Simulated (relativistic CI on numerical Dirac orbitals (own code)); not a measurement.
## Slater and spin-orbit integrals, Es⁹³⁺

Method of calculation: Dirac-Coulomb-Breit CI, separate exchange-only KLI orbitals for each configuration, a model potential for QED, unscaled Slater integrals (own radial code, finite nucleus).

Slater integrals F^k, G^k are unscaled and averaged over j, outside the closed core 1s2; ζ comes from projecting the Hamiltonian with its Breit term on Σ l·s of the shell.

- 2s2 2p2: F^2(2p,2p) = 1.9787e+06, ζ(2p) = 3.1468e+07 cm⁻¹; <r>(2p) = 0.04594, <r^2>(2p) = 0.002622 (bohr units).
- 2s 2p3: F^2(2p,2p) = 1.978e+06, G^1(2s,2p) = 2.2253e+06, ζ(2p) = 3.1448e+07 cm⁻¹; <r>(2s) = 0.04895, <r^2>(2s) = 0.002905, <r>(2p) = 0.04596, <r^2>(2p) = 0.002624 (bohr units).
- 2p4: F^2(2p,2p) = 1.9764e+06, ζ(2p) = 3.1429e+07 cm⁻¹; <r>(2p) = 0.04599, <r^2>(2p) = 0.002628 (bohr units).

Averages of the first 10 configurations, taken without configuration mixing, which lowers the lowest level and can move excited configurations by several eV; other configurations of the list can lie among them:

```tsv
Configuration	Parity	States	Average energy above the lowest level (eV)
2s2 2p2	even	15	7751.2
2s 2p3	odd	40	12156.0
2p4	even	15	16654.9
2s2 2p 3s	odd	12	25407.2
2s2 2p 3p	even	36	26715.7
2p3 3s	odd	40	34230.1
2s2 2p 3d	odd	60	27631.2
2p3 3p	even	120	35516.4
2p3 3d	odd	200	36433.9
2s 2p2 3s	even	60	29771.4
```

The run behind this took 1.6 s on one thread (processor not recorded).
